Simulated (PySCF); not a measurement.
A series of related molecules.

All values: PBE0/pcSseg-1 (PySCF) at GFN2-xTB geometries, gas phase, one conformer each.

**Question.** Rank by HOMO–LUMO gap, highest first.
A. `CC(=O)[Si@@H]1C[C@H]1O[SiH3]`
B. `CC(=O)[C@@H]1[SiH2][C@H]1O[SiH3]`
C. `CC(=S)[C@@H]1C[C@@H]1O[SiH3]`
D. `CC(=O)[C@@H]1C[C@H]1OC[SiH3]`
E. `CC(=O)C[C@@H]1C[C@@H]1O[SiH3]`

**Answer.** E (6.91 eV), D (6.77 eV), B (5.98 eV), A (5.26 eV), C (4.31 eV).

**Question.** Rank by HOMO energy, highest first.
A. `CC(=O)C[C@@H]1C[C@@H]1O[SiH3]`
B. `CC(=S)[C@@H]1C[C@@H]1O[SiH3]`
C. `O=C[C@@H]1C[C@@H]1O[SiH3]`
D. `CC(=O)[C@@H]1[SiH2][C@H]1O[SiH3]`

**Answer.** B (-6.11 eV), D (-6.72 eV), A (-7.05 eV), C (-7.22 eV).

All values together:

```tsv
SMILES	change	formula	μ (D)	HOMO (eV)	LUMO (eV)	lowest IAO charge (e)	highest IAO charge (e)	lowest Hirshfeld charge (e)	highest Hirshfeld charge (e)
CC(=O)[C@@H]1C[C@@H]1O[SiH3]	parent	C5H10O2Si	2.80	-7.23	-0.43	-0.616 (O)	+0.862 (Si)	-0.221 (O)	+0.373 (Si)
CC(=O)[C@@H]1[SiH2][C@H]1O[SiH3]	C replaced by Si	C4H10O2Si2	2.16	-6.72	-0.75	-0.623 (O)	+0.880 (Si)	-0.252 (O)	+0.385 (Si)
CC(=S)[C@@H]1C[C@@H]1O[SiH3]	O replaced by S	C5H10OSSi	2.92	-6.11	-1.80	-0.619 (O)	+0.867 (Si)	-0.202 (O)	+0.391 (Si)
CC(=O)[Si@@H]1C[C@H]1O[SiH3]	C replaced by Si	C4H10O2Si2	2.43	-6.62	-1.36	-0.622 (O)	+0.879 (Si)	-0.227 (O)	+0.382 (Si)
CC(=O)[C@@]1(C)C[C@@H]1O[SiH3]	H on C replaced by CH3	C6H12O2Si	2.19	-7.13	-0.36	-0.623 (O)	+0.880 (Si)	-0.239 (O)	+0.390 (Si)
O=C[C@@H]1C[C@@H]1O[SiH3]	terminal C group replaced by H	C4H8O2Si	4.15	-7.22	-0.53	-0.627 (O)	+0.877 (Si)	-0.237 (O)	+0.392 (Si)
CC(=O)C[C@@H]1C[C@@H]1O[SiH3]	CH2 inserted into a C-C bond	C6H12O2Si	2.48	-7.05	-0.14	-0.634 (O)	+0.881 (Si)	-0.236 (O)	+0.386 (Si)
CC(=O)[C@@H]1C[C@H]1OC[SiH3]	CH2 inserted into a O-Si bond	C6H12O2Si	2.50	-7.11	-0.34	-0.476 (C)	+0.625 (Si)	-0.246 (O)	+0.319 (Si)
```

Conformers: `[CH3:1][C:2](=[O:3])[C@@H:4]1[CH2:5][C@@H:6]1[O:7][SiH3:8]` with C1–C2–C4–C5 -166°, C5–C6–O7–Si8 18°; `[CH3:1][C:2](=[O:3])[C@@H:4]1[SiH2:5][C@H:6]1[O:7][SiH3:8]` with C1–C2–C4–Si5 -131°, Si5–C6–O7–Si8 -115°; `[CH3:1][C:2](=[S:3])[C@@H:4]1[CH2:5][C@@H:6]1[O:7][SiH3:8]` with C1–C2–C4–C5 17°, C5–C6–O7–Si8 -158°; `[CH3:1][C:2](=[O:3])[Si@@H:4]1[CH2:5][C@H:6]1[O:7][SiH3:8]` with C1–C2–Si4–C5 25°, C5–C6–O7–Si8 164°; `[CH3:1][C:2](=[O:3])[C@@:4]1([CH3:5])[CH2:6][C@@H:7]1[O:8][SiH3:9]` with C1–C2–C4–C5 6°, C6–C7–O8–Si9 98°; `[O:1]=[CH:2][C@@H:3]1[CH2:4][C@@H:5]1[O:6][SiH3:7]` with O1–C2–C3–C4 -148°, C4–C5–O6–Si7 88°; `[CH3:1][C:2](=[O:3])[CH2:4][C@@H:5]1[CH2:6][C@@H:7]1[O:8][SiH3:9]` with C1–C2–C4–C5 -156°, C2–C4–C5–C6 157°, C6–C7–O8–Si9 103°; `[CH3:1][C:2](=[O:3])[C@@H:4]1[CH2:5][C@H:6]1[O:7][CH2:8][SiH3:9]` with C1–C2–C4–C5 -153°, C5–C6–O7–C8 160°, C6–O7–C8–Si9 -177°.

**Question.** Give the shifts from the parent, `CC(=O)[C@@H]1C[C@@H]1O[SiH3]`.

**Answer.** 
| SMILES | change in μ (D) | change in HOMO (eV) | change in LUMO (eV) |
| --- | --- | --- | --- |
| CC(=O)[C@@H]1[SiH2][C@H]1O[SiH3] | -0.64 | +0.51 | -0.32 |
| CC(=S)[C@@H]1C[C@@H]1O[SiH3] | +0.12 | +1.12 | -1.37 |
| CC(=O)[Si@@H]1C[C@H]1O[SiH3] | -0.37 | +0.61 | -0.93 |
| CC(=O)[C@@]1(C)C[C@@H]1O[SiH3] | -0.61 | +0.10 | +0.07 |
| O=C[C@@H]1C[C@@H]1O[SiH3] | +1.35 | +0.01 | -0.10 |
| CC(=O)C[C@@H]1C[C@@H]1O[SiH3] | -0.32 | +0.18 | +0.29 |
| CC(=O)[C@@H]1C[C@H]1OC[SiH3] | -0.30 | +0.12 | +0.09 |

Run times: 8 timed runs behind this (PBE0/pcSseg-1 NMR shielding; inputs of 15 to 21 atoms) took 40 s to 1.7 min of wall time each (median 64 s), on one thread of Arm Neoverse N1 or Arm Neoverse V1. The hosts were shared with other jobs, which can slow a run.
